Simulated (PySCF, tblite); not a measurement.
Isomers of C5H11FSi. Method: GFN2-xTB as coded in tblite; computed harmonic values from a numerical Hessian at the method's own geometry, unscaled. Against measured fundamentals such values can be off by several per cent, at times by over 20. Modes of hydrogen on silicon can be 10 to 20 % off. One conformer each.

Electronic energies: PBE0/pcSseg-1 single points on the GFN2-xTB geometries (PySCF, gas phase).

```json
{"SMILES": "C[SiH](C)/C=C\\CF", "electronic energy, lowest = 0 (kJ/mol)": "47.3"}
{"SMILES": "C[C@@H](F)[C@H]1CC[SiH2]1", "electronic energy, lowest = 0 (kJ/mol)": "68.7"}
{"SMILES": "C=C(F)C[SiH2]CC", "electronic energy, lowest = 0 (kJ/mol)": "62.2"}
{"SMILES": "C[C@@H]1[SiH2]CC[C@H]1F", "electronic energy, lowest = 0 (kJ/mol)": "0.0"}
{"SMILES": "CC1(C)C[C@H](F)[SiH2]1", "electronic energy, lowest = 0 (kJ/mol)": "105.6"}
{"SMILES": "C/C(F)=C(/C)C[SiH3]", "electronic energy, lowest = 0 (kJ/mol)": "79.4"}
{"SMILES": "C/C=C(/F)[SiH2]CC", "electronic energy, lowest = 0 (kJ/mol)": "83.5"}
```

Problem. How do GFN2-xTB zero-point energies change the relative energies?

Solution. 
```csv
SMILES,ZPE (kJ/mol),of it from modes above 1550 cm⁻¹,electronic (kJ/mol),"with ZPE, lowest = 0 (kJ/mol)",lowest mode (cm⁻¹),rings
C[C@@H]1[SiH2]CC[C@H]1F,384.8,187.9,0.0,0.0,72,1
C[SiH](C)/C=C\CF,375.7,203.5,47.3,38.2,30,0
C=C(F)C[SiH2]CC,374.1,200.5,62.2,51.5,31,0
C[C@@H](F)[C@H]1CC[SiH2]1,381.4,188.6,68.7,65.3,65,1
C/C(F)=C(/C)C[SiH3],367.7,195.3,79.4,62.3,67,0
C/C=C(/F)[SiH2]CC,374.3,199.2,83.5,73.0,38,0
CC1(C)C[C@H](F)[SiH2]1,381.0,189.2,105.6,101.7,51,1
```

The zero-point energies span 17.1 kJ/mol, from `C/C(F)=C(/C)C[SiH3]` to `C[C@@H]1[SiH2]CC[C@H]1F`. The lowest isomer stays, but the order above it changes.

Problem. And how do the electronic energies of GFN2-xTB itself compare?

Solution. `C[C@@H]1[SiH2]CC[C@H]1F` 0.0; `C[SiH](C)/C=C\CF` 143.7; `C=C(F)C[SiH2]CC` 100.6; `C[C@@H](F)[C@H]1CC[SiH2]1` 59.1; `C/C(F)=C(/C)C[SiH3]` 51.9; `C/C=C(/F)[SiH2]CC` 105.9; `CC1(C)C[C@H](F)[SiH2]1` 68.1 kJ/mol, lowest = 0. Against the energies above, taken from the same isomer `C[C@@H]1[SiH2]CC[C@H]1F`, the largest difference is 96.4 kJ/mol.

Problem. What do entropy and thermal enthalpy add at 298.15 K and 1 bar (rigid rotor, harmonic oscillator, one conformer each)?

Solution. 
```json
{"SMILES": "C[C@@H]1[SiH2]CC[C@H]1F", "point group": "C1", "symmetry number": "1", "S (J/(mol K))": "366.9", "H − H(0) (kJ/mol)": "24.17", "ZPE + H − H(0) − TS (kJ/mol)": "299.6"}
{"SMILES": "C[SiH](C)/C=C\\CF", "point group": "C1", "symmetry number": "1", "S (J/(mol K))": "430.0", "H − H(0) (kJ/mol)": "30.47", "ZPE + H − H(0) − TS (kJ/mol)": "278.0"}
{"SMILES": "C=C(F)C[SiH2]CC", "point group": "C1", "symmetry number": "1", "S (J/(mol K))": "417.3", "H − H(0) (kJ/mol)": "28.70", "ZPE + H − H(0) − TS (kJ/mol)": "278.4"}
{"SMILES": "C[C@@H](F)[C@H]1CC[SiH2]1", "point group": "C1", "symmetry number": "1", "S (J/(mol K))": "380.5", "H − H(0) (kJ/mol)": "25.42", "ZPE + H − H(0) − TS (kJ/mol)": "293.3"}
{"SMILES": "C/C(F)=C(/C)C[SiH3]", "point group": "C1", "symmetry number": "1", "S (J/(mol K))": "414.2", "H − H(0) (kJ/mol)": "29.59", "ZPE + H − H(0) − TS (kJ/mol)": "273.8"}
{"SMILES": "C/C=C(/F)[SiH2]CC", "point group": "C1", "symmetry number": "1", "S (J/(mol K))": "417.9", "H − H(0) (kJ/mol)": "29.50", "ZPE + H − H(0) − TS (kJ/mol)": "279.2"}
{"SMILES": "CC1(C)C[C@H](F)[SiH2]1", "point group": "C1", "symmetry number": "1", "S (J/(mol K))": "378.0", "H − H(0) (kJ/mol)": "25.83", "ZPE + H − H(0) − TS (kJ/mol)": "294.1"}
```

Wall time of the runs with 18 atoms in the input: PBE0/pcSseg-1 NMR shielding in PySCF (7 runs), 27 to 51 s each. They ran on one thread of Arm Neoverse N1 or Arm Neoverse V1. Each time covers all that its run computed. The hosts were shared with other jobs.
